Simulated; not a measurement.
**Ligand exchange: InH2(CH3) + C3H5N → InH3 + C4H7N**

Species: InH2(CH3), singlet; C3H5N (propanenitrile) `CCC#N`, singlet; InH3 `[InH3]`, singlet; C4H7N (isobutyronitrile) `CC(C)C#N`, singlet. The partners trade CH3 for H: In–CH3 and C–H bonds give way to In–H and C–CH3.

Shapes, held fixed at every level: PBE0-D4/def2-TZVP. Programs: an electronic-structure code. Electronic energies: no zero-point or thermal term.

```json
{"level": "SPW92/def2-TZVPP", "kind": "LDA", "ΔE (kJ/mol)": "+13.1", "less CCSD(T)/def2-TZVPP": "-6.4", "core time (sum over the molecules)": "10 s"}
{"level": "r2SCAN-D4/def2-TZVPP", "kind": "meta-GGA", "ΔE (kJ/mol)": "+19.5", "less CCSD(T)/def2-TZVPP": "0.0", "core time (sum over the molecules)": "37 s"}
{"level": "B3LYP-D4/def2-TZVPP", "kind": "global hybrid", "ΔE (kJ/mol)": "+19.5", "less CCSD(T)/def2-TZVPP": "0.0", "core time (sum over the molecules)": "30 s"}
{"level": "BHLYP-D4/def2-TZVPP", "kind": "global hybrid", "ΔE (kJ/mol)": "+16.9", "less CCSD(T)/def2-TZVPP": "-2.6", "core time (sum over the molecules)": "21 s"}
{"level": "wB97M-V/def2-TZVPP", "kind": "range-separated hybrid", "ΔE (kJ/mol)": "+17.4", "less CCSD(T)/def2-TZVPP": "-2.1", "core time (sum over the molecules)": "78 s"}
{"level": "CCSD(T)/def2-SVP", "kind": "coupled cluster or CI", "ΔE (kJ/mol)": "+3.9", "less CCSD(T)/def2-TZVPP": "-15.6", "core time (sum over the molecules)": "23 s"}
{"level": "CCSD(T)/def2-TZVPP", "kind": "coupled cluster or CI", "ΔE (kJ/mol)": "+19.5", "less CCSD(T)/def2-TZVPP": "0.0", "core time (sum over the molecules)": "8 min"}
```

The highest level, CCSD(T)/def2-TZVPP, gives ΔE = +19.5 kJ/mol; the levels span +3.9 to +19.5. The column of differences is taken from that level and isn't an error. No measured value is set beside it here. For atoms past krypton def2 sets carry core potentials with scalar relativity. Outer-core shells of In are correlated in most correlated rows, in sets that cover them unevenly. Core time is wall time times threads, on shared x86 and Arm servers, and rough.

Cost: 31 timed runs behind this (inputs of 4 to 12 atoms) needed 0.6 s to 1.7 min of wall time each (median 2.8 s), on 2 to 4 threads of Arm Neoverse V1 or Intel Xeon Platinum 8488C (where recorded). Among them: BHLYP-D4/def2-TZVPP single point (4 runs), 1.2 to 3 s each; B3LYP-D4/def2-TZVPP single point (4 runs), 1.6 to 4.1 s each; wB97M-V/def2-TZVPP single point (4 runs), 4.6 to 13 s each; PBE0-D4/def2-TZVP vibrational analysis (3 runs), 30 s to 1.7 min each. This isn't a like-for-like benchmark. Some hosts were shared, so the times are rough. The program was a development build.
